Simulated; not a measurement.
Input:

Input:
```yaml
crystal:
  periodic: [false, false, false]
  atoms:
    - {symbol: Sb, position_ang: [0.00343563, -0.00004988, 0.25533134]}
    - {symbol: F, position_ang: [-1.37945032, -1.00852517, -0.46401559]}
    - {symbol: F, position_ang: [-0.19341695, 1.69352816, -0.47944651]}
    - {symbol: F, position_ang: [1.55339872, -0.68472034, -0.50341548]}
basis:
  gaussian:
    orbitals: def2-TZVPD
hamiltonian:
  xc: {name: r2SCAN0}
total_charge: 1
magnetization: {spin_polarized: true, initial_magnetization: 1}
output: {forces: true}
```

### Question
Predict the final energy.

### Answer
-539.48430 Eh (r2SCAN0/def2-TZVPD). The basis has 176 functions.
